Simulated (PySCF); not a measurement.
## Magnetisability: `N#C[C@H]1COS(=O)(=O)C1`, C4H5NO3S

Cartesian coordinates in Å; atom numbers follow the order of the lines, from 1:
```xyz
14

N    -2.7410    1.1503   -1.3345
C    -1.7068    0.9373   -0.9002
C    -0.4040    0.6444   -0.3524
C    -0.4854    0.3923    1.1807
O     0.4807   -0.5591    1.5505
S     1.4990   -0.8541    0.3271
O     2.4479    0.2042    0.2112
O     1.9657   -2.1891    0.4467
C     0.2215   -0.6055   -0.9421
H     0.2659    1.4905   -0.5442
H    -0.3168    1.3227    1.7320
H    -1.4665   -0.0138    1.4539
H     0.6789   -0.4536   -1.9120
H    -0.4396   -1.4670   -0.9387
```

Method used: PySCF 2.14.0, GIAO B3LYP/pcSseg-1 magnetisability, rotational g tensor and spin-rotation constants, non-relativistic, gas phase. Geometry: GFN2-xTB.

(1) How diamagnetic is it, and how anisotropic?

(2) Split it along the inertial axes a, b, c into diamagnetic and paramagnetic parts about the centre of mass, with the quadrupole moment.

(3) And the rotational g tensor?

Answers

(1) Isotropic -1229 × 10⁻³⁰ J/T², or -74.0 × 10⁻⁶ cm³/mol; principal values -1355, -1178, -1154 × 10⁻³⁰ J/T², anisotropy 191 × 10⁻³⁰ J/T² (root of half the summed squared differences of the principal values). The susceptibility is in cgs units.

(2) 
```csv
axis,χ (10⁻⁶ cm³/mol),diamagnetic (10⁻⁶ cm³/mol),paramagnetic (10⁻⁶ cm³/mol),summed x² of all electrons (Å²),quadrupole Θ (D Å)
a,-81.0,-433.6,352.7,260.5,-25.84
b,-69.6,-1290.7,1221.2,58.4,+17.86
c,-71.5,-1352.8,1281.4,43.8,+7.99
```
Anisotropies 2χaa − χbb − χcc = -20.9 and 2χbb − χaa − χcc = +13.3 × 10⁻⁶ cm³/mol. Θ is traceless in Buckingham's convention.

(3) 
| axis | rotational constant (GHz) | g | nuclear part | electronic part |
| --- | --- | --- | --- | --- |
| a | 3.6517 | -0.0358 | 0.5692 | -0.6050 |
| b | 0.9375 | -0.0255 | 0.5123 | -0.5378 |
| c | 0.8957 | -0.0211 | 0.5181 | -0.5392 |

Asymmetric top; isotopes 12C, 1H, 14N, 16O, 32S; no vibrational averaging.

The PySCF run behind this (14 atoms in its input) took 57 s of wall time on one thread of Arm Neoverse N1, with a peak memory of 0.81 GiB. The host was shared with other jobs.
